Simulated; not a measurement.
Consider the ligand exchange at the Al–O bond: `[CH3][Al]([OH])[OH]` + `O=C/C=C\O` → `[CH3][Al-]1([OH])[O]C=CC=[O+]1` + H₂O.

Gas-phase electronic energies from the program, PBE0-D4/def2-TZVP geometries. CCSD(T)/CBS adds triple-zeta CCSD(T) − MP2 to the extrapolated MP2 energy (def2 sets, frozen cores). This one scheme is used for every species. Functionals use def2-TZVPP. Each species was taken in one conformer, which may not be the lowest.

CCSD(T)/CBS gives -28.1 kcal/mol.

(1) Another level gave -21.3 kcal/mol. Which?
A. CCSD(T)/def2-TZVPP
B. r2SCAN0/def2-TZVPP
C. HF/def2-TZVPP
D. BLYP/def2-TZVPP

Largest T1 diagnostic among the species: 0.018.

## Answers

(1) D. BLYP -21.3, r2SCAN0 -28.6, HF/def2-TZVPP -31.9, CCSD(T)/def2-TZVPP -27.5 kcal/mol.

Leaving LDA and LC-ωPBE aside and taking each functional with its dispersion term where it has one, the values, not all of them listed here, spread over 6.9 kcal/mol, from BHLYP-D4 to PBE-D4. LDA lies −1.3 kcal/mol from PBE without D4. In def2-TZVPP, CCSD(T) changes the Hartree–Fock value by +4.4 kcal/mol (the triples alone add +0.6 kcal/mol) and MP2 changes it by +5.3 kcal/mol.

CCSD(T)/CBS has its own doubt, a few kJ/mol and more with outer-core shells, so smaller differences from it don't rank the levels.

Wall times of runs on species here: PBE0-D4/def2-TZVP vibrational analysis (4 runs), 0.8 s to 3.4 min each. They ran on 2 to 4 threads of AMD EPYC 7R13 or Arm Neoverse V1 (where recorded), plus one NVIDIA H100 GPU for one of the runs. Some shared hosts and GPUs; development build.
